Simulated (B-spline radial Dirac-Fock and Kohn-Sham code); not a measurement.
## Diagram lines of U²⁺

System: the U²⁺ ion, configuration 1s2 2s2 2p6 3s2 3p6 3d10 4s2 4p6 4d10 4f14 5s2 5p6 5d10 5f4 6s2 6p6.

The run's input, task.json:

```json
{"items": [{
  "Z": 92,
  "q": 2,
  "cfg": [[1, 0, 2], [2, 0, 2], [2, 1, 6], [3, 0, 2], [3, 1, 6], [3, 2, 10], [4, 0, 2], [4, 1, 6], [4, 2, 10], [4, 3, 14], [5, 0, 2], [5, 1, 6], [5, 2, 10], [5, 3, 4], [6, 0, 2], [6, 1, 6]],
  "A": 238,
  "rrms": 5.8571,
  "do": ["binding"]
}]}
```

Command: `python xray_run.py task.json out`

Level of theory: Dirac-Fock (average of configuration) total-energy differences with a finite nucleus, the Breit interaction including its frequency dependence, and self-energy and vacuum-polarisation corrections; a B-spline atomic structure program. A line energy is the difference of two single-hole energies; the list is a selection of electric-dipole transitions between resolved j subshells. Electron correlation is not included.

```csv
line,energy (eV),wavelength (Å)
Kβ2' (K-N3),114541.5,0.10824
Kβ2'' (K-N2),114310.3,0.10846
Kβ1 (K-M3),111282.8,0.11141
Kβ3 (K-M2),110403.8,0.11230
Kα1 (K-L3),98425.7,0.12597
Kα2 (K-L2),94643.8,0.13100
Lγ4 (L1-O3),21557.2,0.57514
Lγ6 (L2-O4),20842.0,0.59488
Lγ3 (L1-N3),20713.2,0.59858
Lγ2 (L1-N2),20482.0,0.60533
Lγ1 (L2-N4),20163.7,0.61489
Lγ5 (L2-N1),19500.1,0.63581
Lβ3 (L1-M3),17454.5,0.71033
Lβ1 (L2-M4),17219.0,0.72004
Lβ5 (L3-O5),17068.2,0.72641
Lβ7 (L3-O1),16839.6,0.73627
Lβ4 (L1-M2),16575.5,0.74800
Lβ2 (L3-N5),16424.4,0.75488
Lβ15 (L3-N4),16381.9,0.75684
Lβ6 (L3-N1),15718.3,0.78879
```

Values without a named source are computed, but for edge energies of neutral atoms, which are taken from tables.
